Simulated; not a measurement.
**Nudged elastic band run: ClGaHO, charge -1**

Input file:

```yaml
crystal:
  periodic: [false, false, false]
  atoms:
    - { symbol: O, position_ang: [-1.838283, -0.083992, -0.248362] }
    - { symbol: Ga, position_ang: [-0.176208, 0.164648, -0.085851] }
    - { symbol: Cl, position_ang: [1.211178, -1.46472, 0.709743] }
    - { symbol: H, position_ang: [0.803313, 1.384064, -0.37553] }
total_charge: -1
magnetization:
  spin_polarized: true
basis:
  gaussian: { orbitals: def2-SVP }
hamiltonian:
  xc: pbe0
  dispersion: d4
neb:
  order_check: false
  images: 5
  f_tol: 0.03
  max_iterations: 60
  final_atoms:
    - { symbol: O, position_ang: [-0.8667087, 0.4517558, -0.28786536] }
    - { symbol: Ga, position_ang: [0.96614584, 0.21025386, 0.05662129] }
    - { symbol: Cl, position_ang: [0.81324642, -2.01835361, 0.85147461] }
    - { symbol: H, position_ang: [-0.91268356, 1.35634396, -0.62023053] }
  initial_path:
    images:
      - { positions_ang: [[-1.838283, -0.083992, -0.248362], [-0.176208, 0.164648, -0.085851], [1.211178, -1.46472, 0.709743], [0.803313, 1.384064, -0.37553]] }
      - { positions_ang: [[-1.63675325, 0.06944291, -0.27295038], [0.00165649, 0.16281471, -0.05824194], [1.18449474, -1.54615773, 0.73495776], [0.45060203, 1.3139001, -0.40376544]] }
      - { positions_ang: [[-1.43522351, 0.22287783, -0.29753875], [0.17952097, 0.16098142, -0.03063288], [1.15781148, -1.62759545, 0.76017252], [0.09789106, 1.2437362, -0.43200089]] }
      - { positions_ang: [[-1.23369376, 0.37631274, -0.32212713], [0.35738546, 0.15914814, -0.00302381], [1.13112822, -1.70903318, 0.78538728], [-0.25481991, 1.1735723, -0.46023633]] }
      - { positions_ang: [[-1.11136541, 0.40146043, -0.31070654], [0.56030558, 0.17618338, 0.01685789], [1.02516762, -1.81213999, 0.80741639], [-0.4741078, 1.23449619, -0.51356773]] }
      - { positions_ang: [[-0.98903705, 0.42660811, -0.29928595], [0.76322571, 0.19321862, 0.03673959], [0.91920702, -1.9152468, 0.8294455], [-0.69339568, 1.29542007, -0.56689913]] }
      - { positions_ang: [[-0.8667087, 0.4517558, -0.28786536], [0.96614584, 0.21025386, 0.05662129], [0.81324642, -2.01835361, 0.85147461], [-0.91268356, 1.35634396, -0.62023053]] }
```

Command:

```bash
$ dft run input.yaml --threads 2 --pin off --max-ram 3072MiB --backend cpu --events-out ev --progress --plain --runs-dir out
```

Output, in part (warnings, iteration lines, the closing report on the highest movable image, with atoms numbered from 0):

```
NEB end point (image 0): max|allowed force component| = 8.973e-3 eV/Å (the criterion of neb.relax_end_points is 1.000e-2)
NEB end point (image 6): max|allowed force component| = 9.878e-3 eV/Å (the criterion of neb.relax_end_points is 1.000e-2)
NEB iter   1: max|band force component| = 1.345e1 eV/Å  barrier→ = 4.0292 eV  barrier← = 5.0675 eV  Δτ_max = 0.1708 Å  (204 SCF iters)
NEB iter   2: max|band force component| = 4.942e0 eV/Å  barrier→ = 2.6887 eV  barrier← = 3.7270 eV  Δτ_max = 0.1174 Å  (164 SCF iters)
NEB iter   3: max|band force component| = 2.242e0 eV/Å  barrier→ = 2.2083 eV  barrier← = 3.2466 eV  Δτ_max = 0.0769 Å  (166 SCF iters)
NEB iter   4: max|band force component| = 7.651e-1 eV/Å  barrier→ = 2.0783 eV  barrier← = 3.1166 eV  Δτ_max = 0.0364 Å  (162 SCF iters)
NEB iter   5: max|band force component| = 2.039e-1 eV/Å  barrier→ = 2.0585 eV  barrier← = 3.0968 eV  CI = image 3  Δτ_max = 0.0108 Å  (163 SCF iters)
NEB iter   6: max|band force component| = 3.242e-2 eV/Å  barrier→ = 2.0570 eV  barrier← = 3.0953 eV  CI = image 3  Δτ_max = 0.0013 Å  (149 SCF iters)
NEB iter   7: max|band force component| = 4.880e-3 eV/Å  barrier→ = 2.0570 eV  barrier← = 3.0953 eV  CI = image 3  Δτ_max = 0.0000 Å  (310 SCF iters)
Total energy: -66938.83609102 eV, -2459.9568535722 hartree
Atom 0 at    -1.387340     0.296528    -0.316699 Å, force     0.000400    -0.000390     0.000222 eV/Å
Atom 1 at     0.311944     0.072950     0.022437 Å, force    -0.001349    -0.003544     0.000797 eV/Å
Atom 2 at     1.243315    -1.859692     0.856028 Å, force    -0.000400     0.002836    -0.000970 eV/Å
Atom 3 at    -0.167919     1.490214    -0.561765 Å, force     0.001350     0.001098    -0.000050 eV/Å
Dipole moment:     0.533976    -0.111655     0.121507 e Å
```

The run converged. Neighbouring images differ by up to 1.5 eV, so the band resolves the path poorly. A vibrational analysis at the climbing image gives one clearly imaginary mode, 1271i cm⁻¹: a first-order saddle point. The orbitals stay closed-shell, which can raise the energy where a bond breaks towards radicals; this wasn't checked here. Limits of this set-up: an anion without diffuse functions, the dipole of an ion depends on the origin.

Final band (atoms are numbered from 1 in the order of the input):

```tsv
image	path coordinate (Å)	energy (kJ/mol)	Ga2–H4 (Å)	O1–H4 (Å)
0	0.00	0.0	1.59	3.02
1	0.46	32.2	1.58	2.69
2	0.91	123.1	1.58	2.24
3	1.37	198.5	1.61	1.72
4	1.82	50.2	1.71	1.17
5	2.27	-78.4	2.03	0.97
6	2.73	-100.2	2.30	0.96
```

Time of the run: 57 s on 2 threads of Arm Neoverse V2, on a shared host, peak memory 0.19 GiB.
